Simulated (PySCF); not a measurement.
C6H4BrNO2.
Numbering: `[O:1]=[N+:2]([O-:3])[c:4]1[cH:5][cH:6][cH:7][cH:8][c:9]1[Br:10]` (hydrogens: H11 on C5; H12 on C6; H13 on C7; H14 on C8)

Method used: TDDFT CAM-B3LYP/def2-SVPD, vertical, gas phase, core orbitals frozen in the response in PySCF 2.14.0, density-fitted response routines. Geometry: PBE0-D3(BJ)/def2-SVP; no solvent, vibrations or thermal averaging. The CAM-B3LYP/def2-SVPD calculation is non-relativistic and has no spin–orbit coupling, an omission that weighs most on bromine. Torsions of this conformer, `[O:1]=[N+:2]([O-:3])[c:4]1[cH:5][cH:6][cH:7][cH:8][c:9]1[Br:10]`: O1–N2–C4–C5 -143°.

Computed singlets with f of 0.002 or more:

```csv
state,λ (nm),f
S1,308.6,0.013
S2,273.8,0.018
S3,270.3,0.031
S4,234.3,0.046
S5,218.6,0.024
S6,211.5,0.037
```

Q: Give A, τ, |μ| and ∫σ dE for each state.

A: A / s⁻¹ = 0.6670 f (ν̃ / cm⁻¹)² and τ = 1/A in vacuum; |μ| follows from f = (2/3) ΔE |μ|² (atomic units, 1 au = 2.5417 D); ∫σ dE = 109.76 f Mb·eV.

```json
{"state": "S1", "A (s⁻¹)": "8.8×10⁶", "τ": "110 ns", "|μ| (D)": "0.91", "∫σ dE (Mb·eV)": "1.4"}
{"state": "S2", "A (s⁻¹)": "1.6×10⁷", "τ": "62 ns", "|μ| (D)": "1.03", "∫σ dE (Mb·eV)": "2"}
{"state": "S3", "A (s⁻¹)": "2.9×10⁷", "τ": "35 ns", "|μ| (D)": "1.34", "∫σ dE (Mb·eV)": "3.4"}
{"state": "S4", "A (s⁻¹)": "5.6×10⁷", "τ": "18 ns", "|μ| (D)": "1.51", "∫σ dE (Mb·eV)": "5"}
{"state": "S5", "A (s⁻¹)": "3.4×10⁷", "τ": "30 ns", "|μ| (D)": "1.06", "∫σ dE (Mb·eV)": "2.7"}
{"state": "S6", "A (s⁻¹)": "5.5×10⁷", "τ": "18 ns", "|μ| (D)": "1.28", "∫σ dE (Mb·eV)": "4"}
```

Only emission to the ground state at the vertical energy is counted.

Q: How much energy does a mole of photons resonant with S4 carry?

A: 5.292 eV × 96.485 = 511 kJ/mol (122 kcal/mol).

Q: Suppose S1 emitted 0.3 eV lower with the same transition dipole. How would A change?

A: At fixed |μ|, A goes as the cube of the energy: (3.72/4.02)³ = 0.79, which makes τ about 140 ns.

Q: What is the integrated cross-section of all computed states together?

A: Σf = 0.169 over S1 to S6, so 109.76 × Σf ≈ 18.5 Mb·eV.

Time: 95 s wall; peak memory 1.5 GiB. Hardware: one thread of an Arm Neoverse V1, shared host with 32 logical CPUs at a one-minute load of 11.
